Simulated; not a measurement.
Reactions of CCl₂FNSn, SMILES `N#[C][Sn]([F])([Cl])[Cl]`.

Gas-phase electronic energies from the program, PBE0-D4/def2-TZVP geometries. CCSD(T)/CBS is the MP2 limit (def2-TZVPP, def2-QZVPP) plus CCSD(T) − MP2 in def2-TZVPP, frozen cores. Functionals use def2-TZVPP. B3LYP here is the variant with VWN-RPA as its local correlation; programs differ in this. def2 core potentials past Kr. For Se, Sn outer-core shells are correlated without core-valence functions, which leaves a few kJ/mol of doubt a bond. Scalar relativity is left out up to krypton. Each species was taken in one conformer, which may not be the lowest.

```
                                                                                     reaction  B3LYP-D4 (kcal/mol)  B2PLYP (kcal/mol)  r2SCAN-D4 (kcal/mol)  CCSD(T)/CBS(def2) (kcal/mol)
  `N#[C][Sn]([F])([Cl])[Cl]` + `C[Si](F)(F)Cl` → `[F][Sn]([Cl])([Cl])[Cl]` + `C[Si](F)(F)C#N`                 -3.7               -2.7                  -3.0                          -2.0
                    `N#[C][Sn]([F])([Cl])[Cl]` + `C[SeH]` → `C[Se]C#N` + `[F][SnH]([Cl])[Cl]`                  2.1                3.2                   1.5                           5.0
          `N#[C][Sn]([F])([Cl])[Cl]` + `CO[SiH2]Cl` → `CO[SiH](Cl)C#N` + `[F][SnH]([Cl])[Cl]`                -12.1              -11.1                 -12.5                         -10.3
`N#[C][Sn]([F])([Cl])[Cl]` + `CC1C[SiH2]1` → `[F][SnH]([Cl])[Cl]` + `C[C@H]1[SiH2][C@@H]1C#N`                 -5.1               -3.4                  -5.5                          -1.7
```

Largest T1 diagnostic: 0.013, for `N#[C][Sn]([F])([Cl])[Cl]`.

Wall times of runs on species here (5 to 13 atoms): PBE0-D4/def2-TZVPP single point (11 runs), 1.5 to 5.5 s each; r2SCAN-D4/def2-TZVPP single point (11 runs), 2.1 to 8 s each; PBE0-D4/def2-TZVP relaxation (11 runs), 9.5 to 60 s each; PBE0-D4/def2-TZVP vibrational analysis (11 runs), 43 s to 3.8 min each. They ran on 2 to 4 threads of various Arm Neoverse and Intel Xeon processors (where recorded). Some hosts were shared, and the program was a development build.
